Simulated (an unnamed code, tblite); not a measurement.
Series GeH3X: vertical IE (eV) at several levels, gas phase, relaxed structures; the unnamed code, xTB through tblite. Raw xTB energies of ions are shifted by several eV. A dash marks a value that wasn't run or was left out as unsound. The structures are stationary points that may keep the symmetry of their start.

```
                  species               state            geometry  GFN2-xTB  PBE-D4/def2-TZVP  r2SCAN-D4/def2-TZVP  PBE0-D4/def2-TZVP
       Ge(OMe)H3 (CH6GeO)  singlet to doublet    PBE-D4/def2-TZVP     14.51              9.74                 9.82               9.96
     Ge(vinyl)H3 (C2H6Ge)  singlet to doublet   PBE0-D4/def2-TZVP     14.22              9.96                 9.95              10.07
       Ge(SMe)H3 (CH6GeS)  singlet to doublet     PBE-D4/def2-SVP     13.39              8.80                 8.83               8.90
      GeH3(NHMe) (CH7GeN)  singlet to doublet    PBE0-D4/def2-SVP     13.52              8.63                 8.60               8.73
          GeEtH3 (C2H8Ge)  singlet to doublet   B3LYP-D4/def2-SVP     14.08             10.17                10.23              10.36
      Ge(OEt)H3 (C2H8GeO)  singlet to doublet  r2SCAN-D4/def2-SVP     14.11              9.51                 9.62               9.78
Ge(eta1-allyl)H3 (C3H8Ge)  singlet to doublet  r2SCAN-D4/def2-SVP     13.61              9.02                 8.97               9.08
     Ge(NMe2)H3 (C2H9GeN)  singlet to doublet     PBE-D4/def2-SVP     12.91              8.06                 8.00               8.13
     GeH3(NHEt) (C2H9GeN)  singlet to doublet  r2SCAN-D4/def2-SVP     13.39              8.55                 8.54               8.66
   GeH3(NHtBu) (C4H13GeN)  singlet to doublet  r2SCAN-D4/def2-SVP     13.12              8.29                    –               8.41
```

Over the 9 species that have every level, the mean is 13.75 at GFN2-xTB, 9.16 at PBE-D4/def2-TZVP, 9.17 at r2SCAN-D4/def2-TZVP, 9.30 at PBE0-D4/def2-TZVP.

Run times: PBE0-D4/def2-TZVP relaxation in the unnamed code (9 atoms), 43 s on 4 threads. The times give a sense of scale. The hosts were shared, so the times are rough. The unnamed code was a development build.
